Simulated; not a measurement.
C₁₂H₂₄O₁₈Sn₆ (started as a model of: [RSn(O)(O2CR')]6, R = H, R' = Me). Total charge 0; singlet. Geometry PBE-D4/def2-SVP, basis def2-SVP.

```xyz
60

Sn   -0.704   -0.644   -2.352
O    -1.432   -1.515   -0.553
Sn   -2.086   -0.675    1.289
O    -1.117    1.215    1.383
Sn   -0.341    2.516   -0.110
O     0.079    1.246   -1.765
O     1.116   -1.215   -1.383
Sn    0.340   -2.515    0.110
O    -0.080   -1.245    1.765
Sn    0.704    0.644    2.352
O     1.431    1.516    0.553
Sn    2.086    0.676   -1.289
O    -0.804   -2.675   -3.195
O     0.049   -3.962   -1.523
C    -0.435   -3.782   -2.687
C    -0.618   -5.016   -3.543
O     0.455   -0.377   -4.204
O     2.444    0.428   -3.446
C     1.651    0.031   -4.360
C     2.174    0.080   -5.779
O    -2.709   -2.718    1.824
O    -0.963   -3.987    1.102
C    -2.089   -3.820    1.671
C    -2.746   -5.053    2.254
O    -2.445   -0.428    3.447
O    -0.455    0.377    4.204
C    -1.651   -0.032    4.360
C    -2.172   -0.084    5.779
O    -0.049    3.962    1.523
O     0.804    2.675    3.195
C     0.435    3.783    2.687
C     0.620    5.017    3.542
O     0.962    3.988   -1.103
O     2.708    2.719   -1.824
C     2.088    3.821   -1.671
C     2.745    5.054   -2.253
H    -2.176   -0.166   -3.101
H    -0.548   -4.758   -4.616
H     0.119   -5.791   -3.268
H    -1.633   -5.424   -3.354
H     2.001    1.100   -6.180
H     3.263   -0.107   -5.794
H     1.634   -0.642   -6.418
H    -3.688   -0.202    0.881
H    -2.432   -5.957    1.703
H    -2.416   -5.158    3.308
H    -3.845   -4.942    2.251
H    -1.991   -1.102    6.181
H    -1.637    0.642    6.418
H    -3.263    0.096    5.796
H    -1.777    3.289   -0.654
H     0.550    4.759    4.614
H     1.636    5.423    3.352
H    -0.116    5.793    3.267
H     2.439    5.956   -1.694
H     3.844    4.939   -2.262
H     2.404    5.167   -3.303
H     1.775   -3.288    0.654
H     2.176    0.167    3.101
H     3.687    0.203   -0.881
```

```json
{"run": "A", "HOMO (eV)": "-6.28", "LUMO (eV)": "-2.14"}
{"run": "B", "HOMO (eV)": "-7.66", "LUMO (eV)": "-1.59"}
{"run": "C", "HOMO (eV)": "-6.73", "LUMO (eV)": "-2.00"}
{"run": "D", "HOMO (eV)": "-9.23", "LUMO (eV)": "-0.39"}
{"run": "E", "HOMO (eV)": "-7.92", "LUMO (eV)": "-1.35"}
```

In the def2 sets Sn takes a core potential; there is no spin–orbit coupling. B3LYP takes the VWN-RPA correlation. Single mean-field runs in def2-SVP are fitted with def2-universal-jkfit.

Q: The runs used B3LYP, BHLYP, PBE, PBE0, r2SCAN. Estimate which is which.

A: A PBE (0 % exact exchange); B B3LYP (20 % exact exchange); C r2SCAN (0 % exact exchange); D BHLYP (50 % exact exchange); E PBE0 (25 % exact exchange). Exact exchange lowers occupied and raises empty levels; among semilocal functionals meta-GGAs tend to open the gap a little, and such runs are hard to tell apart. The gap grows from 4.15 eV (PBE) to 8.85 eV (BHLYP).

Time and hardware: 5 timed runs behind this (inputs of 60 atoms) took 4.5 to 8.1 s of wall time each (median 6.5 s), on one NVIDIA H100 GPU, with 4 threads of AMD EPYC 7R13. Among them: PBE-D4/def2-SVP single point, 4.5 s. Launch command: `dft run in.yaml --threads 4 --pin off --events-out ev --progress --plain --max-ram 46080MiB --backend cuda --devices 0, --max-vram 37GiB`. The hosts and some GPUs were shared, and the program was a development build.
